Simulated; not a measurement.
These are the eigenvalues of the occupied orbitals of an atom or ion with whole-number occupations (hartree). All-electron calculation, scalar-relativistic Kohn-Sham, SOGGA, spin-unpolarised, spherical densities, finite nucleus; Fermi nuclear charge, rms radius of each element as measured or else 0.836 A^(1/3) + 0.57 fm. Program: a radial shooting solver on a logarithmic mesh with Libxc functionals.

1s: -7059.050
2s: -1436.773
2p: -1079.841
3s: -384.7922
3p: -289.5732
3d: -231.6694
4s: -109.6384
4p: -78.82947
4d: -56.80544
4f: -36.34974
5s: -28.24668
5p: -17.99143
5d: -9.98104
6s: -4.98331
5f: -2.66108
6p: -2.24513
7s: -0.33864
6d: -0.29507

Which element is it, and in what charge state? The configuration may be excited.

Answer. Z = 112, copernicium, charge 0: Cn in [Rn] 5f14 6d10 7s2. The list shows which subshells hold electrons but not how many an open one holds; the 1s level, -7059 hartree, gives Z - s = 118.8 by -(Z - s)^2/2, which with screening and relativity narrows Z to a few neighbours, and the depths of the outer levels then fix element, charge and occupations together.

Run time: the calculation behind this needed 0.26 s of wall time on one thread (processor not recorded).
